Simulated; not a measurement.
ClCu, charge +1, doublet, at a GFN2-xTB geometry (such geometries of metal compounds can be far from the true shape) (the multiplicity is a formal guess).

The input:
Input:
```yaml
crystal:
  periodic: [false, false, false]
  atoms:
    - {symbol: Cu, position_ang: [-0.00000000, -0.00000000, -0.80004762]}
    - {symbol: Cl, position_ang: [0.00000000, 0.00000000, 1.36478711]}
basis:
  gaussian:
    orbitals: def2-SVP
hamiltonian:
  xc: {name: SVWN5}
total_charge: 1
magnetization: {spin_polarized: true, initial_magnetization: 1}
```

Task: What is the computed <S^2> (SVWN5/def2-SVP)?

Result: 0.751

Task: Give the number of basis functions at the level SVWN5/def2-SVP.

Result: 49

Task: Predict the total energy from SVWN5/def2-SVP.

Result: -2095.7523 Eh
